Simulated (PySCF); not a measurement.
Ground-state electric properties of a mixed set of molecules.

All values: PBE0/def2-SVPD (PySCF) at GFN2-xTB geometries, gas phase, one conformer each. Core orbitals are frozen in the response; Δα² is half the sum of the squared differences of the principal polarisabilities.

Problem. Rank by mean static polarisability, lowest first.
A. `C1CCC1NC(=O)C#C`
B. `FC(F)O/C=C\C(F)(F)F`
C. `FC(F)(F)[C@H]1OCC1(F)F`
D. `[H]/N=C\C[C@H]1[SiH2]C1`
E. `CN(C)[SiH3]`

Solution. C (7.89 Å³), B (8.78 Å³), E (9.15 Å³), D (12.32 Å³), A (13.63 Å³).

Problem. Rank by dipole moment, lowest first.
A. `[F:1][CH:2]([F:3])[O:4]/[CH:5]=[CH:6]\[C:7]([F:8])([F:9])[F:10]` with F1–C2–O4–C5 100°, C2–O4–C5–C6 -175°
B. `FC([C@@H]1C(F)(F)CO1)(F)F`
C. `CN(C)[SiH3]`
D. `[H]/[N:1]=[CH:2]\[CH2:3][C@@H:4]1[CH2:5][SiH2:6]1` with N1–C2–C3–C4 126°, C2–C3–C4–C5 160°
E. `[CH:1]#[C:2][C:3](=[O:4])[NH:5][CH:6]1[CH2:7][CH2:8][CH2:9]1` with C2–C3–N5–C6 180°, C3–N5–C6–C7 129°, N5–C6–C7–C8 131°, C6–C7–C8–C9 -12°, C7–C8–C9–C6 12°, N5–C6–C9–C8 -131°

Solution. C (0.80 D), B (2.07 D), D (2.58 D), E (3.96 D), A (4.36 D).

Problem. Rank by HOMO–LUMO gap, highest first.
A. `CN(C)[SiH3]`
B. `C1[C@@H](C/C=N\[H])[SiH2]1`
C. `FC(F)(F)[C@H]1OCC1(F)F`
D. `C#CC(=O)NC1CCC1`
E. `C(=C/C(F)(F)F)/OC(F)F`

Solution. C (9.06 eV), E (7.33 eV), B (6.96 eV), A (6.72 eV), D (6.56 eV).

All values together:

```tsv
SMILES	formula	μ (D)	HOMO (eV)	LUMO (eV)	α (Å³)	Δα (Å³)	electrons	α per electron (Å³)
FC(F)O/C=C\C(F)(F)F	C4H3F5O	4.36	-8.36	-1.03	8.78	4.14	80	0.110
[H]/N=C\C[C@@H]1C[SiH2]1	C4H9NSi	2.58	-6.99	-0.02	12.32	4.86	54	0.228
CN(C)[SiH3]	C2H9NSi	0.80	-6.33	0.40	9.15	1.76	42	0.218
C#CC(=O)NC1CCC1	C7H9NO	3.96	-7.49	-0.93	13.63	7.21	66	0.207
FC(F)(F)[C@H]1OCC1(F)F	C4H3F5O	2.07	-8.86	0.20	7.89	1.27	80	0.099
```

Conformers: `[F:1][CH:2]([F:3])[O:4]/[CH:5]=[CH:6]\[C:7]([F:8])([F:9])[F:10]` with F1–C2–O4–C5 100°, C2–O4–C5–C6 -175°; `[H]/[N:1]=[CH:2]\[CH2:3][C@@H:4]1[CH2:5][SiH2:6]1` with N1–C2–C3–C4 126°, C2–C3–C4–C5 160°; `[CH:1]#[C:2][C:3](=[O:4])[NH:5][CH:6]1[CH2:7][CH2:8][CH2:9]1` with C2–C3–N5–C6 180°, C3–N5–C6–C7 129°, N5–C6–C7–C8 131°, C6–C7–C8–C9 -12°, C7–C8–C9–C6 12°, N5–C6–C9–C8 -131°.

Timing: 5 timed runs behind this (TDDFT PBE0/def2-SVPD; inputs of 13 to 18 atoms) needed 13 s to 2 min of wall time each (median 1.9 min), on one thread of Arm Neoverse N1 or Arm Neoverse V1 (where recorded). Some hosts were shared with other jobs, which can slow a run.
